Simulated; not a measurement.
Calculated with an electronic-structure code (gas phase, PBE0-D4/def2-TZVP geometries, no zero-point term in ΔE). CCSD(T)/CBS adds triple-zeta CCSD(T) − MP2 to the extrapolated MP2 energy (def2 sets, frozen cores). This one scheme is used for every species. For Ge outer-core shells are correlated without core-valence functions, which leaves a few kJ/mol of doubt a bond. Scalar relativity is left out up to krypton. One conformer a species, not always the lowest.

Reaction (ligand exchange at a Ge–N bond): `O=C=[N][Ge]([F])([Cl])[Cl]` + H₂S → `[F][Ge]([SH])([Cl])[Cl]` + `N=C=O`

```tsv
species	MP2/def2-TZVPP energy (Eh)
`O=C=[N][Ge]([F])([Cl])[Cl]`	-3262.72541
H₂S	-398.89878
`[F][Ge]([SH])([Cl])[Cl]`	-3493.21236
`N=C=O`	-168.41232
```

Work out ΔE.

ΔE = (-3493.21236) + (-168.41232) − (-3262.72541) − (-398.89878) = -0.00049 Eh = -0.3 kcal/mol. CCSD(T)/CBS gives -1.5 kcal/mol.

Largest T1 diagnostic among the species: 0.018.

From BLYP to BHLYP (50 % exact exchange), in def2-TZVPP and without D4, ΔE moves by +3.3 kcal/mol. Leaving LDA and LC-ωPBE aside and taking each functional with its dispersion term where it has one, the values, not all of them listed here, spread over 4.1 kcal/mol, from PBE-D4 to BHLYP-D4.

Wall-clock times of runs on species here: PBE0-D4/def2-TZVP relaxation (4 runs), 0.6 to 51 s each. They ran on 2 to 4 threads of AMD EPYC 7R13 or Arm Neoverse V1 (where recorded), plus one NVIDIA H100 GPU for one of the runs. Some shared hosts and GPUs; development build.
